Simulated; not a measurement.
Reactions of CH7FGeSi (`[F][GeH2][CH2][SiH3]`).

Gas-phase electronic energies from the program, PBE0-D4/def2-TZVP geometries. CBS: MP2 limit from def2 TZ/QZ plus the TZ coupled-cluster correction, frozen cores. This one scheme is used for every species. DFT in def2-TZVPP. No spin–orbit coupling; open shells (•) take unrestricted orbitals. def2 core potentials past Kr. For Ge, I outer-core shells are correlated without core-valence functions, which leaves a few kJ/mol of doubt a bond. Scalar relativity is left out up to krypton. One conformer a species, not always the lowest.

| reaction | CCSD/CBS(def2) (eV) | PBE-D4 (eV) | CCSD(T)/CBS(def2) (eV) |
| --- | --- | --- | --- |
| `[F][GeH2][CH2][SiH3]` → `C[SiH](F)[GeH3]` | -0.97 | -1.03 | -0.96 |
| `[F][GeH2][CH2][SiH3]` → `FC[SiH3]` + `[GeH2]` | 3.50 | 3.35 | 3.56 |
| `[F][GeH2][CH2][SiH3]` + `OB(O)O` → `OB(O)OC[SiH3]` + `[F][GeH3]` | 1.38 | 1.26 | 1.38 |
| `[F][GeH2][CH2][SiH3]` + `[SiH3]S` → `[F][GeH2][SiH2]S` + `C[SiH3]` | -0.07 | -0.26 | -0.08 |
| `[F][GeH2][CH2][SiH3]` + H₂S → `[SiH3][CH2][GeH2][SH]` + H–F | 0.14 | 0.09 | 0.10 |
| `[F][GeH2][CH2][SiH3]` → `[CH3][GeH2][F]` + `[SiH2]` | 2.41 | 2.47 | 2.47 |
| `[F][GeH2][CH2][SiH3]` → `F[CH]([SiH3])[GeH3]` | 2.02 | 1.83 | 2.00 |
| `[F][GeH2][CH2][SiH3]` → `[CH2][SiH3]`• + `[F][GeH2]`• | 3.71 | 3.52 | 3.81 |
| `[F][GeH2][CH2][SiH3]` + `[AlH2][SiH2][SiH3]` → `[AlH2][SiH]([SiH3])[SiH3]` + `[CH3][GeH2][F]` | -0.15 | -0.31 | -0.17 |
| `[F][GeH2][CH2][SiH3]` + HI → `[F][GeH2][I]` + `C[SiH3]` | -0.86 | -0.92 | -0.85 |

Largest T1 diagnostic: 0.014, for `[SiH2]`.

Wall times of runs on species here (2 to 13 atoms): PBE-D4/def2-TZVPP single point (22 runs), 0.2 to 3.6 s each on 2 to 4 threads, plus one NVIDIA H100 GPU for one of the runs; PBE0-D4/def2-TZVP vibrational analysis (15 runs), 0.9 s to 3 min each on 2 to 4 threads. They ran on various AMD EPYC, Arm Neoverse and Intel Xeon processors (where recorded). Some hosts and some GPUs were shared, and the program was a development build.
